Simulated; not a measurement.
Results of a calculation; reference values are marked as such.
The einsteinium anion Es-, configuration [Rn] 5f12 7s2.

Code: a radial shooting solver on a logarithmic mesh with Libxc functionals. Model: scalar-relativistic Kohn-Sham, r2SCAN, spin-polarised, spherical densities, finite nucleus; open shells are filled with parallel spins first (spin-orbit coupling, left out, can overturn this in heavy ions); meta-GGA in the generalised Kohn-Sham scheme; Fermi nuclear charge, rms radius 5.85 fm (estimated from 0.836 A^(1/3) + 0.57 fm); hard spherical wall at 1.5 bohr.

Energy parts (eV):
part                       energy
total                  -917031.35
kinetic                1126940.79
electron-nucleus      -2388112.79
Hartree                 359269.70
exchange-correlation    -15129.04

Orbitals (lengths in bohr, moments of r in powers of bohr; r(90%) holds 90 % of the orbital's charge):
[
 {"orbital": "1s down", "occ.": "1", "eigenvalue (eV)": "-138875.6", "r(90%)": "0.0228", "<r^2>": "0.0002114"},
 {"orbital": "1s up", "occ.": "1", "eigenvalue (eV)": "-138875.6", "r(90%)": "0.0228", "<r^2>": "0.0002114"},
 {"orbital": "2s up", "occ.": "1", "eigenvalue (eV)": "-26562.27", "r(90%)": "0.0802", "<r^2>": "0.003125"},
 {"orbital": "2s down", "occ.": "1", "eigenvalue (eV)": "-26562.26", "r(90%)": "0.0802", "<r^2>": "0.003125"},
 {"orbital": "2p up", "occ.": "3", "eigenvalue (eV)": "-21399.16", "r(90%)": "0.0799", "<r^2>": "0.002918"},
 {"orbital": "2p down", "occ.": "3", "eigenvalue (eV)": "-21399.15", "r(90%)": "0.0799", "<r^2>": "0.002918"},
 {"orbital": "3s up", "occ.": "1", "eigenvalue (eV)": "-6697.331", "r(90%)": "0.195", "<r^2>": "0.02005"},
 {"orbital": "3s down", "occ.": "1", "eigenvalue (eV)": "-6696.797", "r(90%)": "0.195", "<r^2>": "0.02005"},
 {"orbital": "3p up", "occ.": "3", "eigenvalue (eV)": "-5284.582", "r(90%)": "0.207", "<r^2>": "0.02221"},
 {"orbital": "3p down", "occ.": "3", "eigenvalue (eV)": "-5284.012", "r(90%)": "0.207", "<r^2>": "0.02221"},
 {"orbital": "3d up", "occ.": "5", "eigenvalue (eV)": "-4190.023", "r(90%)": "0.195", "<r^2>": "0.01866"},
 {"orbital": "3d down", "occ.": "5", "eigenvalue (eV)": "-4189.586", "r(90%)": "0.195", "<r^2>": "0.01865"},
 {"orbital": "4s up", "occ.": "1", "eigenvalue (eV)": "-1619.615", "r(90%)": "0.407", "<r^2>": "0.09155"},
 {"orbital": "4s down", "occ.": "1", "eigenvalue (eV)": "-1619.369", "r(90%)": "0.407", "<r^2>": "0.09157"},
 {"orbital": "4p up", "occ.": "3", "eigenvalue (eV)": "-1160.372", "r(90%)": "0.448", "<r^2>": "0.1094"},
 {"orbital": "4p down", "occ.": "3", "eigenvalue (eV)": "-1160.235", "r(90%)": "0.448", "<r^2>": "0.1094"},
 {"orbital": "4d up", "occ.": "5", "eigenvalue (eV)": "-742.7619", "r(90%)": "0.475", "<r^2>": "0.1193"},
 {"orbital": "4d down", "occ.": "5", "eigenvalue (eV)": "-742.5877", "r(90%)": "0.475", "<r^2>": "0.1193"},
 {"orbital": "4f up", "occ.": "7", "eigenvalue (eV)": "-316.5739", "r(90%)": "0.485", "<r^2>": "0.1157"},
 {"orbital": "4f down", "occ.": "7", "eigenvalue (eV)": "-316.1578", "r(90%)": "0.485", "<r^2>": "0.1156"},
 {"orbital": "5s up", "occ.": "1", "eigenvalue (eV)": "-225.4495", "r(90%)": "0.848", "<r^2>": "0.3996"},
 {"orbital": "5s down", "occ.": "1", "eigenvalue (eV)": "-224.1299", "r(90%)": "0.847", "<r^2>": "0.3985"},
 {"orbital": "5p up", "occ.": "3", "eigenvalue (eV)": "-88.4087", "r(90%)": "0.971", "<r^2>": "0.5182"},
 {"orbital": "5p down", "occ.": "3", "eigenvalue (eV)": "-86.6260", "r(90%)": "0.971", "<r^2>": "0.5171"},
 {"orbital": "5d up", "occ.": "5", "eigenvalue (eV)": "46.5200", "r(90%)": "1.09", "<r^2>": "0.6550"},
 {"orbital": "5d down", "occ.": "5", "eigenvalue (eV)": "48.5340", "r(90%)": "1.09", "<r^2>": "0.6544"},
 {"orbital": "6s up", "occ.": "1", "eigenvalue (eV)": "147.0516", "r(90%)": "1.25", "<r^2>": "0.9828"},
 {"orbital": "6s down", "occ.": "1", "eigenvalue (eV)": "148.6017", "r(90%)": "1.25", "<r^2>": "0.9842"},
 {"orbital": "5f up", "occ.": "7", "eigenvalue (eV)": "182.5515", "r(90%)": "1.18", "<r^2>": "0.7997"},
 {"orbital": "5f down", "occ.": "5", "eigenvalue (eV)": "184.5974", "r(90%)": "1.18", "<r^2>": "0.7999"},
 {"orbital": "6p up", "occ.": "3", "eigenvalue (eV)": "226.5625", "r(90%)": "1.28", "<r^2>": "0.9951"},
 {"orbital": "6p down", "occ.": "3", "eigenvalue (eV)": "227.8822", "r(90%)": "1.28", "<r^2>": "0.9965"},
 {"orbital": "6d up", "occ.": "0", "eigenvalue (eV)": "327.3162", "r(90%)": "1.29", "<r^2>": "0.9579"},
 {"orbital": "6d down", "occ.": "0", "eigenvalue (eV)": "328.5079", "r(90%)": "1.29", "<r^2>": "0.9587"},
 {"orbital": "6f up", "occ.": "0", "eigenvalue (eV)": "446.5794", "r(90%)": "1.29", "<r^2>": "0.8763"},
 {"orbital": "6f down", "occ.": "0", "eigenvalue (eV)": "447.7424", "r(90%)": "1.29", "<r^2>": "0.8762"},
 {"orbital": "7s up", "occ.": "1", "eigenvalue (eV)": "560.4840", "r(90%)": "1.33", "<r^2>": "0.9449"},
 {"orbital": "7s down", "occ.": "1", "eigenvalue (eV)": "561.6245", "r(90%)": "1.33", "<r^2>": "0.9444"},
 {"orbital": "7p up", "occ.": "0", "eigenvalue (eV)": "667.7881", "r(90%)": "1.33", "<r^2>": "0.9254"},
 {"orbital": "7p down", "occ.": "0", "eigenvalue (eV)": "668.9376", "r(90%)": "1.33", "<r^2>": "0.9248"}
]

The highest occupied level is 7s down at 561.62 eV. The configuration is held as typed, so some empty levels lie below it. The pressure on the wall is 290000 GPa. The spin density at the nucleus is -28.71 e/bohr^3 (1s 0.09, 2s -1.40, 3s -20.96, 4s 27.81, 5s -68.95, 6s 30.80, 7s 3.92). The electron density at the nucleus is 1.258e+07 e/bohr^3 (large components only). Summed over all electrons, <r^2> = 33.91 bohr^2, which gives a Langevin (diamagnetic) susceptibility term of -26.9 x 10^-6 cm^3/mol. Spin moment in Bohr magnetons: 2. The density falls to 0.001 e/bohr^3 at r = 1.49 bohr.

Time and hardware: the run behind this took 0.35 s of wall time on one thread (processor not recorded).
